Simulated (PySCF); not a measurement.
## Correlation energy of Rn (radon, neutral)

[Rn], closed-shell 1S. Calculation: PySCF 2.14, in cc-pVTZ-PP with ECP60MDF; scalar relativity through the core potential. Frozen: 5s2 5p6 5d10; 8 electrons correlated.

MP2 pair energies summed by pair of shells (mhartree):

```tsv
pair	energy	share (%)
6p-6p	-92.54	73.3
6s-6p	-28.82	22.8
6s-6s	-4.86	3.9
```

Total MP2 correlation energy: -126.23 mhartree.

Same-spin part -31.28 and opposite-spin part -94.95 mhartree; SCS-MP2 scales them by 1/3 and 6/5 to -124.37 mhartree.

| level | correlation energy (mhartree) |
| --- | --- |
| CCSD | -139.67 |
| (T) | -3.90 |
| CCSD(T) | -143.57 |

Diagnostics: T1 = 0.0040, D1 = 0.0088, largest double amplitude 0.042.

Task: Is a single reference adequate?

Result: Yes, within this model without spin-orbit coupling: T1 lies below 0.03 and no double amplitude reaches 0.07.

Of two timed runs behind this, the shorter took 0.01 s of wall time and the longer 0.13 s, on one thread of Arm Neoverse V2. The hosts were shared with other jobs, which can slow a run. Work shared with other runs, such as the integrals, isn't counted.
